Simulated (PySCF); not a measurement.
SiGe2H10N2

SiGe2H10N2 is a small molecule, neutral, singlet. The structure, one conformer, was relaxed in the gas phase by PBE0-D3(BJ)/def2-SVP. No frequency run checks that it is a minimum.

SMILES: [SiH3]N[N]([GeH3])[GeH3]

```csv
atom,x (Å),y (Å),z (Å)
Ge1,1.720,-0.978,0.602
N2,0.030,-0.277,0.327
Ge3,-1.420,-0.358,1.471
N4,-0.302,-0.023,-1.014
Si5,-0.125,1.579,-1.661
H6,2.751,-0.016,-0.015
H7,1.843,-2.357,-0.088
H8,1.918,-1.121,2.121
H9,-2.215,0.952,1.331
H10,-2.336,-1.546,1.093
H11,-0.875,-0.544,2.899
H12,-0.584,-0.830,-1.564
H13,1.293,2.060,-1.629
H14,-0.946,2.569,-0.897
H15,-0.594,1.502,-3.077
```

Shieldings: GIAO PBE0/pcSseg-1. Shifts are against computed references at the same level: H TMS (σ 31.27 ppm), Si TMS (σ 352.0 ppm). Core levels by delta-SCF with SCAN, pcX-2 on the ionised atom and pcseg-1 elsewhere, spin-free X2C (2p3/2 is the spin-free 2p value less a third of a first-order spin-orbit splitting); from the vacuum level, for chosen atoms.

Problem. Give the NMR and core-level values of the distinct atoms.

Solution. 
```csv
atoms,bonded to,σ (ppm),δ (ppm),core level (eV)
Ge1,1 N + 3 H,1469.4,-,-
N2,2 Ge + 1 N,224.4,-,1s 404.38
Ge3,1 N + 3 H,1466.7,-,-
N4,1 N + 1 Si + 1 H,208.0,-,1s 404.96
Si5,1 N + 3 H,414.4,-62.4,2p3/2 106.86
H6 H7 H8,1 Ge,26.53,4.74,-
H9 H10 H11,1 Ge,26.53,4.73,-
H12,1 N,29.33,1.93,-
H13 H14 H15,1 Si,26.63,4.64,-
```

Values are those of this one static structure, with the three H of a rotating XH3 group averaged; atoms that internal rotation interchanges would show their mean in an NMR spectrum.

Problem. Which of N2, N4 holds its core electrons tightest, and by how much against the loosest?

Solution. N4 (bonded to 1 N + 1 Si + 1 H), by 0.58 eV over N2 (bonded to 2 Ge + 1 N).

Problem. By CAM-B3LYP/def2-SVPD (TDDFT singlets, Tamm-Dancoff triplets, ionisation by delta-SCF), where does absorption start, and what does vertical ionisation take?

Solution. The lowest singlet lies at 5.60 eV (f 0.001), the strongest of the first 6 at 6.31 eV (f 0.089), the lowest triplet at 5.33 eV; vertical ionisation takes 8.59 eV.

Shieldings and excitations lack spin-orbit coupling, which matters at and next to atoms heavier than Zn.

The 3 runs behind this took 7.3 min in all, one thread each of Arm Neoverse N1 on a shared host, launched as `OMP_NUM_THREADS=1 python cluster_run.py task.json out`.
